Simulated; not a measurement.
Reactions of H8OSi2Sn, SMILES `[SiH3][SiH2][O][SnH3]`.

Program: an electronic-structure code. Geometries: PBE0-D4/def2-TZVP. ΔE: electronic, gas phase. CCSD(T)/CBS adds triple-zeta CCSD(T) − MP2 to the extrapolated MP2 energy (def2 sets, frozen cores). This one scheme is used for every species. DFT in def2-TZVPP. B3LYP here is the variant with VWN-RPA as its local correlation; programs differ in this. def2 core potentials past Kr. For In, Sn outer-core shells are correlated without core-valence functions, which leaves a few kJ/mol of doubt a bond. Each species was taken in one conformer, which may not be the lowest.

| reaction | MP2/CBS(def2) (eV) | r2SCAN-D4 (eV) | B3LYP-D4 (eV) | ωB97M-V (eV) |
| --- | --- | --- | --- | --- |
| `[SiH3][SiH2][O][SnH3]` + `OBOCF` → `OBO[SiH2][SiH3]` + `FC[O][SnH3]` | 0.04 | 0.00 | 0.02 | 0.01 |
| `[SiH3][SiH2][O][SnH3]` + `C#C[SiH2]S` → `C#C[SiH2]S[SiH3]` + `[SiH3][O][SnH3]` | -0.85 | -0.68 | -0.68 | -0.74 |
| `[SiH3][SiH2][O][SnH3]` + CH₃SH → `CS[SiH2][SiH3]` + `[OH][SnH3]` | 0.41 | 0.39 | 0.47 | 0.45 |
| `[SiH3][SiH2][O][SnH3]` + `[OH][In]([F])[SH]` → `[F][In]([SH])[O][SiH3]` + `[SiH3][O][SnH3]` | -1.15 | -0.97 | -1.02 | -1.08 |
| `[SiH3][SiH2][O][SnH3]` + H₂ → `[SnH4]` + `O[SiH2][SiH3]` | 0.32 | 0.17 | 0.19 | 0.13 |
| `[SiH3][SiH2][O][SnH3]` + `N=C(N)O` → `N=C(N)O[SiH3]` + `[SiH3][O][SnH3]` | -0.95 | -0.80 | -0.86 | -0.89 |
| `[SiH3][SiH2][O][SnH3]` + `C[SiH](N)O` → `N[SiH](O)[SnH3]` + `CO[SiH2][SiH3]` | 1.38 | 1.24 | 1.19 | 1.26 |
| `[SiH3][SiH2][O][SnH3]` + `OBCl` → `[SiH3][SiH2]OBCl` + `[OH][SnH3]` | 0.28 | 0.26 | 0.26 | 0.26 |
| `[SiH3][SiH2][O][SnH3]` + `O[SiH3]` → `[SiH3][O][SnH3]` + `O[SiH2][SiH3]` | 0.04 | 0.02 | 0.03 | 0.02 |
| `[SiH3][SiH2][O][SnH3]` + `BNCC` → `BN[SiH2][SiH3]` + `CC[O][SnH3]` | 0.94 | 0.89 | 0.90 | 0.90 |

Give the CCSD(T)/CBS values in the same order. (Best estimate.)

The program gave: 0.04, -0.72, 0.45, -1.07, 0.25, -0.87, 1.31, 0.27, 0.03, 0.91 eV.

Largest T1 diagnostic: 0.016, for `[OH][In]([F])[SH]`.

Wall-clock times of runs on species here (2 to 12 atoms): PBE0-D4/def2-TZVPP single point (26 runs), 0.05 to 6.5 s each; B3LYP-D4/def2-TZVPP single point (26 runs), 0.1 to 10 s each; PBE0-D4/def2-TZVP relaxation (26 runs), 0.15 to 94 s each; PBE0-D4/def2-TZVP vibrational analysis (20 runs), 0.15 s to 4.4 min each. They ran on 2 to 4 threads of various AMD EPYC, Arm Neoverse and Intel Xeon processors (where recorded). Some hosts were shared, and the program was a development build.
